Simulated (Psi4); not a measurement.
C₄H₁₀AlO, quartet, at a GFN2-xTB geometry of the parent state (such geometries of metal compounds can be far from the true shape) (a higher spin typed on purpose: with 55 electrons the molecule is a radical whose lowest possible spin is a doublet, and the quartet is expected to be an excited state).

Input for Psi4:
```
memory 2 GB

molecule mol {
0 4
Al    0.572585    0.440467    1.395937
C    -0.297541    1.307883    3.030502
H    -1.124978    0.716472    3.431617
H    -0.684547    2.309104    2.823049
H     0.451682    1.402498    3.820996
O     0.024969    0.041128   -0.115768
C    -0.433360   -0.320032   -1.390721
C    -0.733192   -1.816578   -1.426518
C     0.610888    0.057131   -2.438776
H    -1.360187    0.238415   -1.586435
H     0.176753   -2.375996   -1.219961
H    -1.116325   -2.102956   -2.402746
H    -1.471788   -2.063609   -0.667273
H     0.814758    1.124368   -2.389577
H     1.535303   -0.481811   -2.242336
H     0.255200   -0.192001   -3.435292
}

set {
  basis 6-31g**
  reference uks
}

energy('r2scan')
print_variables()
```

Problem. What does this run give for the number of basis functions, total energy, nuclear repulsion energy, <S^2>, dipole moment?

Solution. 
The number of basis functions is 144, the total energy is -475.739205 Ha and the nuclear repulsion energy is 275.8995 Eh. The <S^2> comes out as 3.757 and the dipole moment is 3.70 D.

These values belong to the state on which the SCF converged, which isn't shown to be the lowest.
